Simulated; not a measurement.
Species: Fr LXIII. Configuration: [Ar] 3d7.

Method: scalar-relativistic Kohn-Sham, BLYP, spin-polarised, spherical densities, finite nucleus; open shells are filled with parallel spins first (spin-orbit coupling, left out, can overturn this in heavy ions); Fermi nuclear charge, rms radius 5.6951 fm; computed with a radial shooting solver on a logarithmic mesh with Libxc functionals.

Energy parts (hartree):
total: -20598.3405
kinetic: 24161.2406
electron-nucleus: -47342.3099
Hartree: 2853.8512
exchange-correlation: -271.1225

Orbitals (lengths in bohr, moments of r in powers of bohr; r(90%) holds 90 % of the orbital's charge):
[
 {"orbital": "1s up", "occ.": "1", "eigenvalue (hartree)": "-3878.244", "r(90%)": "0.0273", "<r>": "0.01480"},
 {"orbital": "1s down", "occ.": "1", "eigenvalue (hartree)": "-3878.236", "r(90%)": "0.0273", "<r>": "0.01480"},
 {"orbital": "2s up", "occ.": "1", "eigenvalue (hartree)": "-832.8253", "r(90%)": "0.0965", "<r>": "0.06200"},
 {"orbital": "2s down", "occ.": "1", "eigenvalue (hartree)": "-832.2446", "r(90%)": "0.0965", "<r>": "0.06197"},
 {"orbital": "2p up", "occ.": "3", "eigenvalue (hartree)": "-728.1354", "r(90%)": "0.0929", "<r>": "0.05691"},
 {"orbital": "2p down", "occ.": "3", "eigenvalue (hartree)": "-727.6489", "r(90%)": "0.0928", "<r>": "0.05688"},
 {"orbital": "3s up", "occ.": "1", "eigenvalue (hartree)": "-307.3790", "r(90%)": "0.227", "<r>": "0.1553"},
 {"orbital": "3s down", "occ.": "1", "eigenvalue (hartree)": "-306.6787", "r(90%)": "0.227", "<r>": "0.1555"},
 {"orbital": "3p up", "occ.": "3", "eigenvalue (hartree)": "-277.3863", "r(90%)": "0.233", "<r>": "0.1567"},
 {"orbital": "3p down", "occ.": "3", "eigenvalue (hartree)": "-276.6974", "r(90%)": "0.233", "<r>": "0.1568"},
 {"orbital": "3d up", "occ.": "5", "eigenvalue (hartree)": "-251.7144", "r(90%)": "0.215", "<r>": "0.1406"},
 {"orbital": "3d down", "occ.": "2", "eigenvalue (hartree)": "-250.8570", "r(90%)": "0.216", "<r>": "0.1408"},
 {"orbital": "4s up", "occ.": "0", "eigenvalue (hartree)": "-156.6342", "r(90%)": "0.427", "<r>": "0.3021"},
 {"orbital": "4s down", "occ.": "0", "eigenvalue (hartree)": "-156.3595", "r(90%)": "0.428", "<r>": "0.3025"},
 {"orbital": "4p up", "occ.": "0", "eigenvalue (hartree)": "-145.0547", "r(90%)": "0.444", "<r>": "0.3114"},
 {"orbital": "4p down", "occ.": "0", "eigenvalue (hartree)": "-144.7946", "r(90%)": "0.445", "<r>": "0.3119"}
]

The highest occupied level is 3d down at -6826.2 eV. The density falls to 0.001 e/bohr^3 at r = 0.53 bohr.

The run behind this needed 0.15 s of wall time on one thread (processor not recorded).
